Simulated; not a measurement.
Values are calculated unless marked as measured or tabulated.
Lr77+, configuration [Ar] 3d8. Level of theory: non-relativistic Kohn-Sham, LB94 model potential, spin-polarised, spherical densities, point nucleus; open shells are filled with parallel spins first (spin-orbit coupling, left out, can overturn this in heavy ions); relativity is left out, which matters for an element this heavy (a radial shooting solver on a logarithmic mesh with Libxc functionals).

Unscreened Slater integrals over Kohn-Sham orbitals (hartree). They are taken over the spin-up orbitals.

| integral | value |
|---|---|
| F0(3d,3d) | 7.6597 |
| F2(3d,3d) | 3.9808 |
| F4(3d,3d) | 2.5801 |
| F0(3d,3p) | 6.9472 |
| F2(3d,3p) | 3.3058 |
| G1(3d,3p) | 3.3603 |
| G3(3d,3p) | 2.2922 |
| F0(3d,3s) | 6.6844 |
| G2(3d,3s) | 2.3460 |
| F0(3p,3p) | 6.5345 |
| F2(3p,3p) | 3.2935 |
| F0(3p,3s) | 6.3191 |
| G1(3p,3s) | 4.0074 |
| F0(3s,3s) | 6.1465 |

Derived for the open shells (J is the average intra-shell exchange parameter used in DFT+U). 3d: Racah B = F2/49 - 5 F4/441 = 0.05199 hartree, C = 35 F4/441 = 0.2048 hartree, C/B = 3.94, F4/F2 = 0.648, J = (F2 + F4)/14 = 0.4686 hartree.

Timing: the run behind this needed 0.1 s (wall time) on one thread (processor not recorded).
